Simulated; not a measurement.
`BB1C=C1` + `BrCI` → `BrB1C=C1` + `BCI`  (formal exchange of groups at a B–B bond)

Computed with an electronic-structure code on PBE0-D4/def2-TZVP structures; ΔE is electronic, products minus reactants. CCSD(T)/CBS adds triple-zeta CCSD(T) − MP2 to the extrapolated MP2 energy (def2 sets, frozen cores). Functionals use def2-TZVPP. Elements past krypton have def2 core potentials. For Br, I outer-core shells are correlated without core-valence functions, which leaves a few kJ/mol of doubt a bond. Scalar relativity is left out up to krypton. Close contacts that the SMILES don't draw, and that count in the energies: I···B 2.50 Å in `BCI`.

`BB1C=C1`:

Z-matrix (Å, degrees):
```
B
B 1 1.627
H 1 1.198 2 121.7
H 1 1.198 2 121.7 3 -180.0
C 2 1.487 1 153.5 3 -90.0
C 2 1.487 1 153.5 3 90.0
H 5 1.081 2 154.5 1 -0.0
H 6 1.081 2 154.5 1 0.0
```

`BrCI`:

```xyz
5

Br   -0.421    0.941    1.542
C    -0.080   -0.181    0.022
I     1.054    0.746   -1.519
H    -1.035   -0.464   -0.406
H     0.482   -1.043    0.361
```

`BrB1C=C1`:

Z-matrix (Å, degrees):
```
B
C 1 1.462
C 1 1.462 2 55.0
Br 1 1.883 2 152.5 3 180.0
H 2 1.081 1 159.0 3 180.0
H 3 1.081 1 159.0 2 180.0
```

`BCI`:

Cartesian coordinates in Å:
```
B -0.726 -0.089 -0.469
C 0.640 -0.325 0.221
I 0.282 1.693 0.972
H -0.753 0.366 -1.573
H -1.728 -0.425 0.088
H 1.567 -0.266 -0.343
H 0.718 -0.954 1.103
```

CCSD(T)/CBS gives -1.68 eV.

Task: Another level gave -1.65 eV. Which?
A. ωB97M-V/def2-TZVPP
B. PBE-QIDH/def2-TZVPP
C. CCSD(T)/def2-TZVPP
D. CAM-B3LYP/def2-TZVPP

Result: A. ωB97M-V -1.65, CAM-B3LYP -1.55, CCSD(T)/def2-TZVPP -1.70, PBE-QIDH -1.74 eV.

Largest T1 diagnostic among the species: 0.013.

From BLYP to BHLYP (50 % exact exchange), in def2-TZVPP and without D4, ΔE moves by −0.14 eV. In def2-TZVPP, CCSD(T) changes the Hartree–Fock value by −0.14 eV (the triples alone add −0.03 eV) and MP2 changes it by −0.23 eV. At CCSD(T), def2-SVP lies −0.09 eV from the extrapolated value and def2-TZVPP −0.02 eV.

CCSD(T)/CBS has its own doubt, a few kJ/mol and more with outer-core shells, so smaller differences from it don't rank the levels.

Wall times of runs on species here (5 to 8 atoms): PBE0-D4/def2-TZVPP single point (4 runs), 1.9 to 2.6 s each; CCSD(T)/def2-SVP single point (4 runs), 1.7 to 3 s each; B97M-V/def2-TZVPP single point (4 runs), 4.7 to 8.5 s each; PBE0-D4/def2-TZVP relaxation (4 runs), 12 to 16 s each; CCSD(T)/def2-TZVPP single point (4 runs), 17 to 50 s each; PBE0-D4/def2-TZVP vibrational analysis (4 runs), 32 to 82 s each. They ran on 2 threads of Arm Neoverse V1 or Arm Neoverse V2 (where recorded). Some hosts were shared with other jobs. The program was a development build.
